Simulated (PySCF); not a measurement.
# Distorted geometries of Tb(CN)3

Tb(CN)3 (singlet in the valence; each metal's 4f electrons, 8 of them, lie in its core potential, out of spins and levels). PySCF 2.14.0, RKS PBE, Tb lcecp-1-SVP with ECP54, C def2-SVP, N def2-SVP; non-relativistic Hamiltonian with scalar-relativistic core potentials where named; density fitting; no spin-orbit coupling. Relaxed geometry:

```xyz
7

Tb    0.0000    0.0000    0.0000
C     2.3572    0.0000    0.0000
N     3.5379    0.0000    0.0000
C    -1.1786    2.0414    0.0000
N    -1.7690    3.0639    0.0000
C    -1.1786   -2.0414    0.0000
N    -1.7690   -3.0640    0.0000
```

Question: Order these distorted geometries by energy above the relaxed one, lowest first.
A.
```xyz
7

Tb   -0.0944   -0.0400    0.1515
C     2.2687    0.1238    0.1173
N     3.6175    0.1320   -0.0642
C    -1.0574    2.0034   -0.2101
N    -1.7289    2.9328    0.1983
C    -1.0898   -2.0345   -0.0762
N    -1.9157   -3.1174   -0.1166
```
B.
```xyz
7

Tb    0.0317    0.0203    0.0113
C     2.3224   -0.0028    0.0059
N     3.5639    0.0092   -0.0184
C    -1.1853    2.0546    0.0083
N    -1.7677    3.0510    0.0138
C    -1.1694   -2.0212    0.0057
N    -1.7956   -3.1112   -0.0266
```
C.
```xyz
7

Tb   -0.0377   -0.2777    0.1557
C     2.3094    0.0324   -0.0319
N     3.3628   -0.0187   -0.3511
C    -1.0283    1.9926    0.2520
N    -1.9127    3.3656   -0.0857
C    -1.0270   -2.1778    0.0625
N    -1.6666   -2.9165   -0.0015
```

Answer: B (0.52 eV), A (2.68 eV), C (9.52 eV).

Question: Which forces (eV/Å) act in the one that lies 9.52 eV up?

Answer: 
```
Tb    1.66   4.40   0.21
C   -10.90   0.06   3.16
N    10.75  -0.40  -3.19
C    -6.34   9.03  -2.50
N     6.48 -10.04   2.47
C    26.84  29.95   2.69
N   -28.49 -33.01  -2.85
```
Forces carry noise of the integration grid, about 0.01 to 0.03 eV/Å.

A frequency check found unstable modes (1, the lowest at -32 cm⁻¹), so the relaxed geometry is a saddle point, or these are noise. An lcecp potential fixes the number of 4f electrons, so in runs with it no electron can move into or out of that shell.

Time and hardware: 4 timed runs behind this (inputs of 7 atoms) needed 6.3 to 28 s of wall time each, on 2 threads of Arm Neoverse V1. The hosts were shared with other jobs, which can slow a run.
